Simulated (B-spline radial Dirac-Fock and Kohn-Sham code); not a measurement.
# Ra²³⁺: eigenvalues, ΔSCF and the reference

System: Ra²³⁺, [Kr] 4d10 4f14 5s2 5p3.

The density-functional columns are spherical, spin-unpolarised Dirac-Kohn-Sham results without Breit or QED terms: −ε is minus the orbital energy of the initial state and ΔSCF the difference of two total energies. The reference in the last column comes from relaxed Dirac-Fock hole states (ΔSCF) with Breit and QED corrections and a finite nucleus. All numbers are from a radial atomic solver, in eV; a selection of levels is shown. For the 1s level of heavy atoms much of the gap between ΔSCF and the reference is the Breit and QED part, -630.0 eV here; for other levels the error of the functional can be larger.

| level | LDA −ε | LDA ΔSCF | Dirac-Fock |
| --- | --- | --- | --- |
| 1s | 104396.3 | 105125.9 | 104502.8 |
| 2s | 19631.6 | 19780.6 | 19824.5 |
| 2p1/2 | 18944.9 | 19135.8 | 19071.1 |
| 2p3/2 | 15871.6 | 16026.1 | 16030.4 |
| 3s | 5281.1 | 5333.9 | 5400.3 |
| 3p1/2 | 4965.6 | 5022.0 | 5061.3 |
| 3p3/2 | 4264.7 | 4315.1 | 4361.5 |
| 3d3/2 | 3750.1 | 3808.9 | 3823.0 |
| 3d5/2 | 3604.3 | 3661.1 | 3679.8 |
| 4s | 1697.5 | 1726.2 | 1768.4 |
| 4p3/2 | 1375.3 | 1402.2 | 1434.8 |
| 4d3/2 | 1146.0 | 1173.0 | 1191.0 |
| 4d5/2 | 1111.9 | 1138.4 | 1156.9 |
| 4f5/2 | 810.9 | 838.0 | 837.3 |
| 4f7/2 | 802.2 | 829.1 | 829.0 |
| 5s | 736.2 | 752.8 | 749.4 |
| 5p | 644.8 | 660.2 | 656.3 |

Values without a named source are computed, but for edge energies of neutral atoms, which are taken from tables.
